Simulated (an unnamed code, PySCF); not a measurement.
C₄H₁₃GeNO, singlet, geometry from GFN2-xTB. Base run: CASSCF(4,3)/STO-3G (PySCF).

PySCF was given this input:
```python
from pyscf import gto, scf, mcscf
import numpy

mol = gto.Mole()
mol.atom = '''
    C     1.64046400    0.21157628    1.76802289
    N     1.30285226   -0.07627544    0.39224399
    C     2.28258757    0.47902424   -0.51698851
    Ge   -0.48251594   -0.07142835   -0.14326689
    C    -1.26221511    1.66250395   -0.74032406
    C    -1.53316631   -1.04970942    1.23815440
    O    -0.48074465   -1.01002926   -1.63445383
    H     0.87941881   -0.20376810    2.42403881
    H     1.72684009    1.28825486    1.96598102
    H     2.60109547   -0.25273473    2.01030776
    H     2.40415169    1.56373925   -0.39485429
    H     1.97645707    0.27564246   -1.54185261
    H     3.25438583    0.00808319   -0.34037040
    H    -1.41877058    2.33441554    0.09801410
    H    -2.21391447    1.47629720   -1.22543332
    H    -0.59991726    2.14039209   -1.45566759
    H    -0.99161569   -1.92699536    1.58004955
    H    -1.75349244   -0.42197083    2.09441141
    H    -2.47336743   -1.37306918    0.80199736
    H     0.00920926   -1.82878764   -1.59534672
'''
mol.basis = 'sto-3g'
mol.verbose = 4
mol.build()

mf = scf.RHF(mol)
mf.kernel()
mc = mcscf.CASSCF(mf, 3, 4)
mc.fix_spin_(ss=0.0)
mc.kernel()
occ = numpy.linalg.eigvalsh(mc.fcisolver.make_rdm1(mc.ci, mc.ncas, mc.nelecas))[::-1]
ss = mc.fcisolver.spin_square(mc.ci, mc.ncas, mc.nelecas)[0]
print('natural occupations', occ.round(4), ' <S^2>', round(ss, 4))
```

Programs used: unnamed code, PySCF; a row that names a program was run with it.

The base run was repeated with changes; each row names its change, and settings that it needs were set with it.

```csv
change,ΔE vs base (mEh),natural occupations,<S^2> of the state
base,0.000,2.00 1.98 0.02,0.00
start = MP2 natural orbitals,0.000,2.00 1.98 0.02,0.00
orbitals = fixed (CASCI),(withheld),2.00 2.00 0.00,0.00
code = unnamed,0.041,-,-
conv_tol = 1e-5,0.000,2.00 1.98 0.02,0.00
correction = SC-NEVPT2,-316.5,2.00 1.98 0.02,0.00
"code = unnamed; correction = SC-NEVPT2, all electrons",-317.5,-,-
"active space = 2 electrons, 4 orbitals",-0.397,1.98 0.02 0.00 0.00,0.00
"active space = 6 electrons, 5 orbitals",(withheld),(withheld),0.00
"active space = 8 electrons, 9 orbitals",(withheld),(withheld),0.00
orbitals = fixed (CASCI); correction = SC-NEVPT2,-315.9,2.00 2.00 0.00,0.00
```

Q: What belongs in the gaps?

A: 
- orbitals = fixed (CASCI), ΔE vs base (mEh): 11.492
- active space = 6 electrons, 5 orbitals, ΔE vs base (mEh): -16.147
- active space = 6 electrons, 5 orbitals, natural occupations: 2.00 1.98 1.98 0.02 0.02
- active space = 8 electrons, 9 orbitals, ΔE vs base (mEh): -55.781
- active space = 8 electrons, 9 orbitals, natural occupations: 1.98 1.98 1.98 1.97 0.03 0.02 0.02 0.02 0.00

Active orbitals are taken around the Fermi level unless the row says otherwise; CASSCF can end in different local minima, and two programs can end on different orbitals. State-averaged rows give the lowest state.
